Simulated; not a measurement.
Consider the homolysis of the C–Ge bond: `[CH3][GeH2][C](=O)O` → `O=[C]O`• + `[CH3][GeH2]`•.

Program: an electronic-structure code. Geometries: PBE0-D4/def2-TZVP. ΔE: electronic, gas phase. CCSD(T)/CBS adds triple-zeta CCSD(T) − MP2 to the extrapolated MP2 energy (def2 sets, frozen cores). This one scheme is used for every species. DFT in def2-TZVPP. B3LYP here is the variant with VWN-RPA as its local correlation; programs differ in this. No spin–orbit coupling; open shells (•) take unrestricted orbitals. For Ge outer-core shells are correlated without core-valence functions, which leaves a few kJ/mol of doubt a bond. Scalar relativity is left out up to krypton. One conformer a species, not always the lowest.

CCSD(T)/CBS gives +338.7 kJ/mol.

(1) Another level gave +233.6 kJ/mol. Which?
A. HF/def2-TZVPP
B. B3LYP/def2-TZVPP
C. ωB97M-V/def2-TZVPP
D. r2SCAN-D4/def2-TZVPP

Largest T1 diagnostic among the species: 0.022.

Answers

(1) A. HF/def2-TZVPP 233.6, ωB97M-V 330.6, B3LYP 301.1, r2SCAN-D4 309.8 kJ/mol.

The D4 term adds +12.5 kJ/mol with B3LYP and +6.9 kJ/mol with PBE0; it sums over pairs of atoms, weighted by their polarisabilities, and B3LYP, whose exchange is more repulsive, gets the larger term. In def2-TZVPP, CCSD(T) changes the Hartree–Fock value by +96.4 kJ/mol (the triples alone add +6.9 kJ/mol) and MP2 changes it by +108.2 kJ/mol; breaking electron pairs costs correlation energy, which Hartree–Fock lacks.

CCSD(T)/CBS has its own doubt, a few kJ/mol and more with outer-core shells, so smaller differences from it don't rank the levels.

Wall-clock times of runs on species here (4 to 11 atoms): PBE0-D4/def2-TZVPP single point (3 runs), 1.3 to 4 s each on 2 to 4 threads; B97M-V/def2-TZVPP single point (2 runs), 2.8 to 9 s each on 2 threads; wB97M-V/def2-TZVPP single point (3 runs), 4.2 to 15 s each on 2 to 4 threads; CCSD(T)/def2-TZVPP single point (3 runs), 6.5 s to 5.6 min each on 2 to 4 threads. The processor was Arm Neoverse V1 (where recorded). Some hosts were shared, so the times are rough. The program was a development build.
